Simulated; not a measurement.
Reactions of CH$_{5}$BOSe (`CB(O)[SeH]`).

Isolated molecules relaxed with PBE0-D4/def2-TZVP; ΔE leaves out vibrations. CCSD(T)/CBS is the MP2 limit (def2-TZVPP, def2-QZVPP) plus CCSD(T) − MP2 in def2-TZVPP, frozen cores. This one scheme is used for every species, atoms too. Open shells (•) are unrestricted, without spin–orbit coupling. Spin–orbit coupling would lower the free atoms: a little for B, C, O; clearly for Se. Elements past krypton have def2 core potentials. Bonds to I, Se are less sure, by a few kJ/mol each and by 10 to 20 or more in all where they break to atoms, as the def2 sets lack core-valence functions. Scalar relativity is left out up to krypton. One conformer a species, not always the lowest.

```tsv
reaction	HF/CBS(def2) (kcal/mol)	CCSD(T)/CBS(def2) (kcal/mol)
`CB(O)[SeH]` + NH₃ → `NB(O)[SeH]` + CH₄	-24.0	-20.9
`CB(O)[SeH]` + H–F → `CB(F)[SeH]` + H₂O	-4.8	-2.5
`CB(O)[SeH]` + CH₃SH → `CSB(C)O` + H₂Se	-1.1	-2.0
`CB(O)[SeH]` + `O[SiH2]CCl` → `ClC[SiH2][SeH]` + `CB(O)O`	-7.5	-6.8
`CB(O)[SeH]` + CH₃OH → `COB(C)[SeH]` + H₂O	-0.2	-3.6
`CB(O)[SeH]` + H₂ → `CBO` + H₂Se	3.7	10.9
`CB(O)[SeH]` + H₂S → `CB(O)S` + H₂Se	-2.1	-1.1
`CB(O)[SeH]` + `[SiH3][SiH2]I` → `CB(O)[SiH2]I` + `[SiH3][SeH]`	5.3	6.4
`CB(O)[SeH]` + `CSC` → `CSC[SeH]` + `CBO`	26.3	25.3
`CB(O)[SeH]` → B• + C• + 5 H• + O• + Se•	597.9	808.9
```

Largest T1 diagnostic: 0.014, for B•.

Wall-clock times of runs on species here (2 to 12 atoms): PBE0-D4/def2-TZVPP single point (24 runs), 0.05 to 4.2 s each; PBE0-D4/def2-TZVP vibrational analysis (20 runs), 0.15 s to 3.3 min each. They ran on 2 to 4 threads of various AMD EPYC, Arm Neoverse and Intel Xeon processors (where recorded). Some hosts were shared with other jobs. The program was a development build.
